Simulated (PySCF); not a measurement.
Compound: C6H10FNSi2.
Atom-mapped SMILES: `[CH3:1][SiH2:2][Si@H:3]([F:4])[c:5]1[cH:6][cH:7][n:8][cH:9][cH:10]1`

Cartesian coordinates in Å at the GFN2-xTB level; atoms count from 1:
```
atom  x, y, z in Å
C1     2.5434   -0.4480    0.8757
Si2    2.4968    0.3949   -0.8269
Si3    0.3970    0.1287   -1.7592
F4     0.0519    1.4540   -2.6294
C5    -0.9696    0.0341   -0.4552
C6    -1.1587   -1.1136    0.3120
C7    -2.1400   -1.1248    1.2882
N8    -2.9221   -0.0893    1.5454
C9    -2.7515    1.0047    0.8228
C10   -1.7989    1.1173   -0.1768
H11    3.5155   -0.3290    1.3440
H12    1.8020   -0.0289    1.5512
H13    2.3490   -1.5142    0.7979
H14    3.5320   -0.2158   -1.6758
H15    2.8737    1.8052   -0.6492
H16    0.1498   -0.9352   -2.7332
H17   -0.5488   -1.9893    0.1441
H18   -2.3123   -2.0019    1.8994
H19   -3.4124    1.8288    1.0611
H20   -1.7021    2.0332   -0.7393
```

NICS = −σ at a ghost point: NICS(0) at the centroid of the ring atoms, NICS(1) 1 Å to either side along the normal of their mean plane, zz for the tensor component along that normal. Level: GIAO PBE0/pcSseg-1 (PySCF, non-relativistic, gas phase) on the GFN2-xTB geometry, one conformer.

Ring bond lengths (Å), with Mayer bond orders in brackets: C5–C6 1.393 (1.38), C6–C7 1.384 (1.41), C7–N8 1.323 (1.48), N8–C9 1.322 (1.48), C9–C10 1.385 (1.39), C10–C5 1.392 (1.41).

**Question.** Give the NICS values of each ring in ppm.

**Answer.** 
| ring | type | NICS(0) | NICS(1), two faces | NICS(1)zz, two faces | rms pucker (Å) | centre to ring atoms, mean (Å) |
| --- | --- | --- | --- | --- | --- | --- |
| C5–C6–C7–N8–C9–C10 | 6-membered ring with N; formal bonds all aromatic | -6.5 | -11.1 / -11.0 | -28.5 / -28.5 | 0.00 | 1.37 |

**Question.** What do they say, and how far can they be read as aromaticity?

**Answer.** 
- C5–C6–C7–N8–C9–C10: mean NICS(1)zz -28.5 ppm, shielded, aromatic by this magnetic criterion (flat ring, no four-coordinate atom).

**Question.** And the bond-length index? HOMA = 1 − mean of α(R − Ropt)² over the ring bonds, with Krygowski's 1993 parameters (CC: Ropt 1.388 Å, α 257.7 Å⁻²; CN: Ropt 1.334 Å, α 93.52 Å⁻²).

**Answer.** 
- C5–C6–C7–N8–C9–C10: HOMA 0.99; the largest term is that of N8–C9, α(R − Ropt)² = 0.01. The geometric and the magnetic index point the same way.

**Question.** What field does 9.4 T along the ring normal induce along that normal at the second NICS(1) probe listed for ring C5–C6–C7–N8–C9–C10, 1 Å off the ring?

**Answer.** NICSzz × B0 = -28.5 ppm × 9.4 T = -268 μT, against the applied field.

**Question.** Give the inner angles of the rings and the Hirshfeld charges of the ring atoms.

**Answer.** 
- C5–C6–C7–N8–C9–C10: C5 116.7° (-0.086 e), C6 119.4° (-0.052 e), C7 123.4° (+0.017 e), N8 117.7° (-0.160 e), C9 123.4° (+0.019 e), C10 119.4° (-0.050 e); sum 720.0° against 720° for a flat convex ring.

**Question.** What are the shieldings of the ring atoms and their hydrogens in the same run (means over atoms taken as equivalent)?

**Answer.** 
```json
{"atoms": "C5", "environment": "substituted aromatic carbon", "σ isotropic (ppm)": "36.8", "principal values of the symmetric part, first atom (ppm)": "-60.2, -13.0, 183.7"}
{"atoms": "C6 (×2)", "environment": "aromatic CH carbon", "σ isotropic (ppm)": "55.3", "principal values of the symmetric part, first atom (ppm)": "-63.7, 51.1, 180.3"}
{"atoms": "C7 (×2)", "environment": "aromatic CH next to a ring nitrogen", "σ isotropic (ppm)": "31.7", "principal values of the symmetric part, first atom (ppm)": "-78.3, 27.2, 148.8"}
{"atoms": "N8", "environment": "pyridine-type nitrogen", "σ isotropic (ppm)": "-97.3", "principal values of the symmetric part, first atom (ppm)": "-422.0, -178.1, 308.3"}
{"atoms": "H17 (×2)", "environment": "aromatic hydrogen", "σ isotropic (ppm)": "24.28", "principal values of the symmetric part, first atom (ppm)": "21.9, 22.3, 29.5"}
{"atoms": "H18 (×2)", "environment": "aromatic hydrogen", "σ isotropic (ppm)": "22.68", "principal values of the symmetric part, first atom (ppm)": "18.8, 22.3, 27.2"}
```

The PBE0/pcSseg-1 NMR shielding run behind this (20 atoms in its input) took 1.9 min (wall time) on one thread of Arm Neoverse N1, with a peak memory of 1.1 GiB. The machine was shared, so the time is rough.
